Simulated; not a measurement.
Values are calculated unless marked as measured or tabulated.
Np78+, 15 electrons, occupied as [Ne] 3s2 3p3 (the NIST ground configuration).

Level of theory: Dirac Kohn-Sham, XLYP, spin-unpolarised, spherical densities, point nucleus; open shells are shared between the two j in proportion to 2j + 1 (a radial shooting solver on a logarithmic mesh with Libxc functionals).

Energy parts (eV):
part                       energy
total                  -565813.97
kinetic                 738260.69
electron-nucleus      -1342480.19
Hartree                  44563.35
exchange-correlation     -6157.82

Orbitals (lengths in bohr, moments of r in powers of bohr):
| orbital | occ. | eigenvalue (eV) | <1/r> |
|---|---|---|---|
| 1s1/2 | 2 | -126352.6 | 125.6 |
| 2s1/2 | 2 | -29395.12 | 32.14 |
| 2p1/2 | 2 | -28690.63 | 31.94 |
| 2p3/2 | 4 | -24558.17 | 23.34 |
| 3s1/2 | 2 | -11786.08 | 12.57 |
| 3p1/2 | 1 | -11529.18 | 12.45 |
| 3p3/2 | 2 | -10407.33 | 10.08 |

The highest occupied level is 3p3/2 at -10407.3 eV. Summed over all electrons, <r^2> = 0.1343 bohr^2, which gives a Langevin (diamagnetic) susceptibility term of -0.106 x 10^-6 cm^3/mol.

Cost: the run behind this took 0.09 s of wall time on one thread (processor not recorded).
